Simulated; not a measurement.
Basis-set extrapolation for C2H5FSSi (`F/C=C(\[SiH3])S`) (PBE0-D4/def2-TZVP geometry, frozen core). Multiplicity 1, RHF reference.

|  | def2-TZVPP | def2-QZVPP |
| --- | --- | --- |
| HF | -864.607404 | -864.635448 |
| MP2 correlation | -0.869139 | -0.938681 |
| CCSD(T) correlation | -0.955666 | not run |

Energies in hartree. Use E(X) = E(∞) + A·exp(−7.88·√X) for Hartree–Fock and E(X) = E(∞) + B·X^(−2.97) for correlation, with X = 3 and 4, and add CCSD(T) minus MP2 of the smaller set to the MP2 limit.

Question: What is the CCSD(T) energy at the basis-set limit?

Answer: HF limit: -864.635448 + (-0.028044) × 0.13774 = -864.63931. MP2 limit: -0.938681 + (-0.069542) × 0.74074 = -0.99019. Higher-order term: -0.955666 − (-0.869139) = -0.08653. Total: -865.71603 hartree, 4.16 eV below CCSD(T)/def2-TZVPP.

Wall-clock times of runs on this molecule (10 atoms): PBE0-D4/def2-TZVPP single point, 2.6 s; CCSD(T)/def2-TZVPP single point, 1.7 min. They ran on 4 threads of Arm Neoverse V2. The hosts were shared, so the times are rough. The program was a development build.
